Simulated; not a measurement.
Effect of the nuclear size on the protactinium ion Pa3+, [Rn] 5f2. Calculated with a radial shooting solver on a logarithmic mesh with Libxc functionals: Dirac Kohn-Sham, PBE, spin-unpolarised, spherical densities, finite nucleus; open shells are shared between the two j in proportion to 2j + 1; Fermi nuclear charge, rms radius 5.6995 fm. The rms radius is varied about that value; shifts are against it.

| rms radius (fm) | total energy shift (eV) | density at nucleus (e/bohr^3) | 1s1/2 shift (meV) | 2s1/2 shift (meV) | 5p1/2 shift (meV) | 6s1/2 shift (meV) | 6p1/2 shift (meV) | 5f7/2 shift (meV) | 7s1/2 (empty) shift (meV) |
|---|---|---|---|---|---|---|---|---|---|
| 5.0498 | -69.6 | 6.118e+06 | -27000 | -4510 | -2.28 | -13.7 | -0.139 | 1.41 | -2.78 |
| 5.4544 | -26.7 | 5.863e+06 | -10400 | -1730 | -0.876 | -5.25 | -0.054 | 0.540 | -1.07 |
| 5.6995 | 0 | 5.723e+06 | 0.000 | 0.000 | 0.000 | 0.000 | 0.000 | 0.000 | 0.000 |
| 6.1726 | 53.0 | 5.476e+06 | 20600 | 3430 | 1.75 | 10.4 | 0.109 | -1.07 | 2.11 |
| 6.7596 | 121 | 5.208e+06 | 47100 | 7850 | 4.03 | 23.9 | 0.252 | -2.46 | 4.84 |

Slopes of the eigenvalues against <r^2> in GHz/fm^2, as finite differences over the two radii next to the reference (eigenvalue slopes, not the field-shift constants of lines): 1s1/2 897000, 2s1/2 149000, 5p1/2 76.1, 6s1/2 454, 6p1/2 4.71, 5f7/2 -46.7, 7s1/2 (empty) 92.0.

Time and hardware: 5 timed runs behind this took 0.15 to 0.17 s of wall time each (median 0.16 s), on one thread (processor not recorded).
